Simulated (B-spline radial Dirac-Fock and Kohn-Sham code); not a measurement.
X-ray scattering factor of Np

System: neutral neptunium, configuration [Rn] 5f3 6d1 7s2 7p1 (an excited configuration).

These are calculated numbers from a radial atomic solver; the model is Dirac-Fock densities. f₀ is the Fourier transform of the spherical electron density, S the Waller-Hartree incoherent function, and s = sin θ/λ. The electron scattering factor follows from the Mott-Bethe formula f_e = 0.023934 Å⁻¹·(Z − f₀)/s².

```
s (Å⁻¹)      f₀       S  f_e (Å)
      0  93.000   0.000        –
   0.07  89.369   4.026   17.733
   0.09  87.618   5.540   15.902
    0.1  86.718   6.263   15.035
   0.13  84.002   8.317   12.743
   0.15  82.204   9.620   11.484
   0.19  78.652  12.122    9.513
   0.23  75.169  14.486    8.067
   0.28  70.973  17.278    6.724
   0.34  66.292  20.449    5.530
   0.42  60.773  24.268    4.373
   0.51  55.450  27.986    3.455
   0.62  49.892  32.089    2.684
   0.75  44.317  36.583    2.071
   0.92  38.343  41.844    1.546
   1.12  32.772  47.076    1.149
   1.37  27.235  52.168    0.839
   1.66  22.194  56.829    0.615
   2.03  17.726  61.890    0.437
   2.48  14.609  67.169    0.305
   3.02  12.371  72.206    0.212
   3.68  10.055  76.530    0.147
   4.49   7.618  80.091    0.101
```

f₀ starts at the number of electrons, 93, and has fallen to half at s ≈ 0.70 Å⁻¹. The sum of ⟨r²⟩ over the electrons is 125.0 bohr². It fixes the forward electron scattering factor, f_e(0) = (a₀/3)Σ⟨r²⟩ = 22.049 Å.
